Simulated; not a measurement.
Values are calculated unless marked as measured or tabulated.
Isoelectronic series with 23 electrons, all held in the configuration [Ar] 3d5, which need not be the ground one along the series. Level of theory: Dirac Kohn-Sham, PBE, spin-unpolarised, spherical densities, point nucleus; open shells are shared between the two j in proportion to 2j + 1 (a radial shooting solver on a logarithmic mesh with Libxc functionals). Total energies (hartree) and mean radii <r> (bohr):

ion    E (hartree)   3d5/2    3d3/2   3p3/2
Dy43+  -10709.0574  0.1977   0.1942  0.2232
Lu48+  -12634.4738  0.1803   0.1766  0.2038
Os53+  -14752.5440  0.1657   0.1617  0.1874
Tl58+  -17076.2602  0.1533   0.1491  0.1733
Rn63+  -19621.6146  0.1426   0.1381  0.1611
Pa68+  -22408.5986  0.1332   0.1285  0.1503
Cm73+  -25462.7018  0.1250   0.1200  0.1407
Md78+  -28817.2568  0.1177   0.1125  0.1322
Sg83+  -32517.2973  0.1112   0.1057  0.1245
Rg88+  -36626.3426  0.1053  0.09963  0.1176
Lv93+  -41239.4002  0.1000  0.09408  0.1113

Timing: 11 timed runs behind this needed 0.06 s of wall time each, on one thread (processor not recorded).
